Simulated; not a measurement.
Lu+, configuration [Xe] 4f14 6s1 7s1 (not the ground configuration).

Method: scalar-relativistic Kohn-Sham, r2SCAN, spin-polarised, spherical densities, finite nucleus; open shells are filled with parallel spins first (spin-orbit coupling, left out, can overturn this in heavy ions); meta-GGA in the generalised Kohn-Sham scheme; Fermi nuclear charge, rms radius 5.37 fm; computed with a radial shooting solver on a logarithmic mesh with Libxc functionals.

Energy parts (eV):
| part | energy |
|---|---|
| total | -396266.43 |
| kinetic | 432898.29 |
| electron-nucleus | -975565.50 |
| Hartree | 154572.29 |
| exchange-correlation | -8171.52 |

Orbitals (lengths in bohr, moments of r in powers of bohr; r(max) is where P^2 peaks; r(90%) holds 90 % of the orbital's charge):
| orbital | occ. | eigenvalue (eV) | <1/r> | <r^2> | r(90%) | r(max) |
|---|---|---|---|---|---|---|
| 1s up | 1 | -63325.59 | 82.19 | 0.0005123 | 0.0351 | 0.01213 |
| 1s down | 1 | -63325.58 | 82.19 | 0.0005123 | 0.0351 | 0.01213 |
| 2s up | 1 | -10814.78 | 19.20 | 0.007918 | 0.127 | 0.06928 |
| 2s down | 1 | -10814.77 | 19.20 | 0.007918 | 0.127 | 0.06928 |
| 2p up | 3 | -9513.218 | 17.56 | 0.006496 | 0.119 | 0.05660 |
| 2p down | 3 | -9513.209 | 17.56 | 0.006496 | 0.119 | 0.05660 |
| 3s down | 1 | -2469.951 | 7.107 | 0.05156 | 0.311 | 0.1955 |
| 3s up | 1 | -2469.950 | 7.108 | 0.05156 | 0.311 | 0.1955 |
| 3p down | 3 | -2077.434 | 6.597 | 0.05218 | 0.317 | 0.1930 |
| 3p up | 3 | -2077.434 | 6.597 | 0.05218 | 0.317 | 0.1930 |
| 3d up | 5 | -1605.530 | 6.235 | 0.04346 | 0.299 | 0.1576 |
| 3d down | 5 | -1605.526 | 6.235 | 0.04346 | 0.299 | 0.1576 |
| 4s up | 1 | -507.0767 | 2.994 | 0.2581 | 0.686 | 0.4463 |
| 4s down | 1 | -507.0650 | 2.994 | 0.2581 | 0.686 | 0.4463 |
| 4p up | 3 | -377.7364 | 2.731 | 0.2935 | 0.738 | 0.4671 |
| 4p down | 3 | -377.7215 | 2.731 | 0.2934 | 0.738 | 0.4672 |
| 4d up | 5 | -208.1793 | 2.417 | 0.3485 | 0.823 | 0.4812 |
| 4d down | 5 | -208.1533 | 2.417 | 0.3484 | 0.823 | 0.4812 |
| 5s up | 1 | -75.6290 | 1.133 | 1.541 | 1.69 | 1.044 |
| 5s down | 1 | -75.5974 | 1.132 | 1.541 | 1.69 | 1.045 |
| 5p up | 3 | -45.4147 | 0.9450 | 2.165 | 2.03 | 1.191 |
| 5p down | 3 | -45.3280 | 0.9487 | 2.131 | 2.01 | 1.192 |
| 4f up | 7 | -22.5366 | 1.831 | 0.6829 | 1.24 | 0.4701 |
| 4f down | 7 | -22.4614 | 1.834 | 0.6730 | 1.23 | 0.4700 |
| 6s up | 1 | -13.9787 | 0.4057 | 10.86 | 4.48 | 2.776 |
| 6s down | 0 | -11.6544 | 0.3992 | 11.51 | 4.70 | 2.795 |
| 7s up | 1 | -4.9332 | 0.1774 | 53.98 | 9.68 | 6.693 |

The highest occupied level is 7s up at -4.933 eV. The configuration is held as typed, so some empty levels lie below it. Summed over all electrons, <r^2> = 96.97 bohr^2, which gives a Langevin (diamagnetic) susceptibility term of -76.8 x 10^-6 cm^3/mol. The spin density at the nucleus is 87.74 e/bohr^3 (1s 0.47, 2s 0.18, 3s 0.22, 4s 0.05, 5s 1.64, 6s 71.37, 7s 13.82). The electron density at the nucleus is 1.176e+06 e/bohr^3 (large components only). Spin moment in Bohr magnetons: 2.

Timing: the run behind this needed 0.34 s of wall time on one thread (processor not recorded).
